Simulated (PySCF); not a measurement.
PySCF was given this input:
```python
from pyscf import gto, scf, dft
from pyscf.prop import polarizability

mol = gto.Mole()
mol.atom = '''
    B     0.01002995    0.89642260    0.11906526
    C     0.37978805    2.31985217   -0.50593809
    H     0.62390906    3.04072706    0.27188315
    H    -0.45332661    2.73116563   -1.07247319
    H     1.23244966    2.24990535   -1.17243293
    O    -1.03587007    0.72331113    0.98230380
    H    -1.52463133    1.51500471    1.19836930
    O     0.77934516   -0.15563834   -0.21860818
    C     0.54674939   -1.46781915    0.25859872
    C    -0.48852136   -2.19303402   -0.59285748
    H     1.51067107   -1.98556771    0.21024333
    H     0.20842014   -1.42846118    1.29962781
    H    -0.17020973   -2.21144190   -1.63230270
    H    -0.61114404   -3.21322283   -0.23884930
    H    -1.44218532   -1.67559827   -0.52777571
'''
mol.basis = '6-31g'
mol.verbose = 4
mol.build()

mf = dft.RKS(mol)
mf.xc = 'pbe'
mf.kernel()
alpha = mf.Polarizability().polarizability()[2, 2]
print('alpha_zz =', alpha)
```

Q: What does this run give for the HOMO energy, dipole moment, polarisability along z, Mulliken (on the basis functions themselves) charges in atom order, HOMO-LUMO gap, nuclear repulsion energy?

A: 
The HOMO energy comes out as -6.47 eV. The dipole moment is 1.46 D and the polarisability along z comes out as 42.6 bohr³. The Mulliken (on the basis functions themselves) charges in atom order comes out as B1 0.58, C2 -0.67, H3 0.15, H4 0.15, H5 0.17, O6 -0.57, H7 0.37, O8 -0.46, C9 -0.07, C10 -0.47, H11 0.16, H12 0.16, H13 0.16, H14 0.15, H15 0.17, the HOMO-LUMO gap is 7.37 eV and the nuclear repulsion energy comes out as 238.4450 Eh.

Q: Roughly what does it cost on one core?

A: very roughly 14 core-seconds.
